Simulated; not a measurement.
Results of a calculation; reference values are marked as such.
Q: Ra2+, 86 electrons, occupied as [Xe] 4f14 5d9.5 6s2 6p6 6d0.5 (fractional occupations, a model configuration). Level of theory: scalar-relativistic Kohn-Sham, r2SCAN, spin-polarised, spherical densities, finite nucleus; open shells are filled with parallel spins first (spin-orbit coupling, left out, can overturn this in heavy ions); meta-GGA in the generalised Kohn-Sham scheme; Fermi nuclear charge, rms radius 5.7211 fm (a radial shooting solver on a logarithmic mesh with Libxc functionals). Some entries of the table are withheld. Estimate them.

| orbital | occ. | eigenvalue (hartree) | r(max) (bohr) | <r^2> (bohr^2) |
|---|---|---|---|---|
| 1s down | 1 | -3831.484 | 0.008783 | 0.0002964 |
| 1s up | 1 | -3831.484 | 0.008783 | 0.0002964 |
| 2s up | 1 | -705.9761 | 0.05164 | 0.004452 |
| 2s down | 1 | -705.9710 | 0.05164 | 0.004452 |
| 2p up | 3 | -595.1096 | 0.04363 | 0.003897 |
| 2p down | 3 | -595.1055 | 0.04363 | 0.003897 |
| 3s up | 1 | -176.1278 | 0.1458 | 0.02849 |
| 3s down | 1 | -176.1269 | 0.1458 | 0.02849 |
| 3p up | 3 | -144.8597 | 0.1475 | 0.03010 |
| 3p down | 3 | -144.8584 | 0.1475 | 0.03010 |
| 3d up | 5 | -115.7378 | 0.1205 | 0.02503 |
| 3d down | 5 | -115.7346 | 0.1205 | 0.02503 |
| 4s up | 1 | -44.00833 | 0.3259 | 0.1333 |
| 4s down | 1 | -44.00471 | 0.3259 | 0.1333 |
| 4p up | 3 | -33.73636 | 0.3460 | 0.1540 |
| 4p down | 3 | -33.73350 | 0.3460 | 0.1540 |
| 4d up | 5 | -22.69104 | 0.3501 | 0.1698 |
| 4d down | 5 | -22.68745 | 0.3501 | 0.1698 |
| 4f up | 7 | -10.77399 | 0.3087 | 0.1772 |
| 4f down | 7 | -10.76955 | 0.3087 | 0.1771 |
| 5s up | 1 | -9.69741 | 0.6895 | 0.5998 |
| 5s down | 1 | -9.67637 | 0.6891 | 0.5992 |
| 5p up | 3 | -6.62647 | 0.7644 | 0.7621 |
| 5p down | 3 | -6.60199 | 0.7640 | 0.7619 |
| 5d up | 5 | (1) | 0.8772 | 1.112 |
| 5d down | 4.5 | (2) | 0.8772 | 1.114 |
| 6s up | 1 | -1.85707 | (3) | 3.075 |
| 6s down | 1 | -1.84759 | (4) | 3.075 |
| 6p up | 3 | -1.14062 | 1.803 | 4.588 |
| 6p down | 3 | -1.12899 | 1.800 | 4.542 |
| 6d up | 0.5 | -0.45147 | 2.558 | 10.69 |
| 6d down | 0 | -0.41803 | 2.503 | 10.24 |

A: 
(1) 5d up eigenvalue (hartree): -3.21278
(2) 5d down eigenvalue (hartree): -3.18870
(3) 6s up r(max) (bohr): 1.511
(4) 6s down r(max) (bohr): 1.512

Time and hardware: the calculation behind this took 0.24 s of wall time on one thread of Arm Neoverse V2. The host was shared, so the time is rough.
